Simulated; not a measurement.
The same path of AlCl2H3Si + H2 (9 atoms, charge 0, multiplicity 1) was run twice with different band settings. Lost on the way: Al1–Si2, H5–H6. Made: Al1–H6, Si2–H5.

Computed with an electronic-structure code, RKS B3LYP-D4/6-31G*.

Relaxed end points:

```xyz
9
Properties=species:S:1:pos:R:3
Al -0.462 1.060 -0.373
Si 1.456 -0.441 -0.387
Cl -1.952 0.978 -1.866
Cl -0.677 2.580 1.078
H -1.673 -1.166 1.382
H -2.289 -0.750 1.345
H 2.572 0.172 -1.160
H 1.928 -0.695 1.001
H 1.097 -1.738 -1.021
```

```xyz
9
Properties=species:S:1:pos:R:3
Al -1.563 0.798 0.236
Si 1.311 -0.785 -0.136
Cl -1.733 0.802 -1.876
Cl -0.503 2.411 1.107
H -0.097 -0.560 0.362
H -2.517 -0.091 1.108
H 1.708 0.402 -0.919
H 2.139 -0.964 1.078
H 1.253 -2.013 -0.960
```

Common settings: spring 5.0 eV/Å²; optimiser quadratic models (default); start path through a guess of the saddle point; force threshold 0.05 eV/Å; iteration limit 60; end points relaxed.

| run | movable images | climbing image |
| --- | --- | --- |
| 1 | 5 | yes |
| 2 | 6 | no |

What does each run give, and how far can it be trusted?

Run 1: converged after 8 iterations, highest image 1.561 eV above the first end. A vibrational analysis at the climbing image gives one clearly imaginary mode, 1360i cm⁻¹: a first-order saddle point.
Run 2: converged after 8 iterations, highest image 1.528 eV above the first end. No image climbed, so the highest image needn't sit at the top of the path.
The orbitals stay closed-shell, which can raise the energy where a bond breaks towards radicals; this wasn't checked here.

Wall time of the runs: B3LYP-D4/6-31G* relaxation (2 runs, 9 atoms), 31 to 33 s each; B3LYP-D4/6-31G* vibrational analysis, 80 s; B3LYP-D4/6-31G* path search (2 runs, 9 atoms), 1.7 to 1.8 min each. They ran on 2 threads of Intel Xeon Platinum 8375C (Ice Lake). Each time covers all that its run computed. The hosts were shared, so the times are rough. The program was a development build.
